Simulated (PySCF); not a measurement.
Zn(Et)2 (C4H10Zn), SMILES C[CH2][Zn][CH2]C. Atoms are numbered in the order given.

```xyz
15

Zn     0.0000     0.0000     0.1692
C      0.6143     1.8656     0.1707
C     -0.3683     2.8786    -0.4352
H      0.8539     2.1436     1.2218
H      1.5870     1.9033    -0.3696
H     -0.6003     2.6538    -1.4978
H     -1.3387     2.8958     0.1046
H      0.0263     3.9189    -0.4104
C     -0.6143    -1.8656     0.1707
C      0.3683    -2.8786    -0.4352
H     -0.8539    -2.1436     1.2218
H     -1.5870    -1.9033    -0.3696
H      0.6003    -2.6538    -1.4978
H      1.3387    -2.8958     0.1046
H     -0.0263    -3.9189    -0.4104
```

The structure is a stationary point at PBE-D3(BJ)/def2-SVP. The isomer is the one that the SMILES or the coordinates give; other isomers of the formula were not compared. Other conformers were not sampled.

Two levels are set side by side: PBE/pcSseg-1 (PySCF) and KT2/pcSseg-1 (PySCF). GIAO shifts against TMS (¹H), TMS (¹³C) at the same level; non-relativistic, no solvent, atoms listed together averaged. Differences are taken from unrounded values.

```tsv
quantity	KT2
δ(¹³C) of C2, C9 (ppm)	11.7
δ(¹³C) of C3, C10 (ppm)	16.6
δ(¹H) of H4, H5, H11, H12 (ppm)	0.99
```

Question: What does PBE give, and how far is it from KT2? (Estimate from the structure and the level; the computed values follow.)

Answer: 
| quantity | PBE | PBE minus KT2 |
|---|---|---|
| δ(¹³C) of C2, C9 (ppm) | 11.3 | -0.4 |
| δ(¹³C) of C3, C10 (ppm) | 16.4 | -0.2 |
| δ(¹H) of H4, H5, H11, H12 (ppm) | 0.97 | -0.02 |

Rough cost on one machine, each run with all the roots and properties that it gave: KT2 against PBE within a factor of 2.
